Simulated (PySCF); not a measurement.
**Dipole response of Am⁵⁴⁺ (americium, charge +54)**

[Kr] 4d5, high-spin 6S determinant. All numbers are calculated (PySCF 2.14, the spin-free X2C one-electron Hamiltonian (Gaussian nucleus), in an even-tempered Gaussian basis (18 s from 7.4 bohr⁻², ratio 2.5; 14 p from 9.7 bohr⁻², ratio 2.5; 8 d from 9.7 bohr⁻², ratio 2.5; 4 f from 43 bohr⁻², ratio 2.7; 3 g from 65 bohr⁻², ratio 2.7)). Coupled (time-dependent) response in atomic units; α is the mean over directions.

| method | mean α (bohr³) | C₆ (like pair) | S(−4) |
| --- | --- | --- | --- |
| PBE0 | 0.01025 | 0.001836 | 3.162e-05 |

S(−4) is the Cauchy moment in α(ω) = α(0) + S(−4) ω² + …

α(iu) at PBE0:

```tsv
u (hartree)	α(iu) (bohr³)
0	0.01025
2.00	0.01013
4.00	0.009775
8.00	0.008646
12.0	0.007369
16.0	0.006234
20.0	0.005312
30.0	0.003769
40.0	0.002880
60.0	0.001936
100	0.001146
```

A single London oscillator, α(iu) = α/(1 + u²/ω²), gives C₆ = (3/4) ω α². Matching the computed C₆ needs ω = 4 × 0.001836 / (3 × 0.01025²) = 23.3 hartree.

For an ion, C₆ is the dispersion term alone; charge-induced terms of lower order in 1/R come first.

Spin-orbit coupling, which splits the p, d and f shells strongly at this Z, is absent. Spin-orbit coupling is strong in this species (close to jj coupling), so the high-spin LS determinant is a model state, not a physical level.
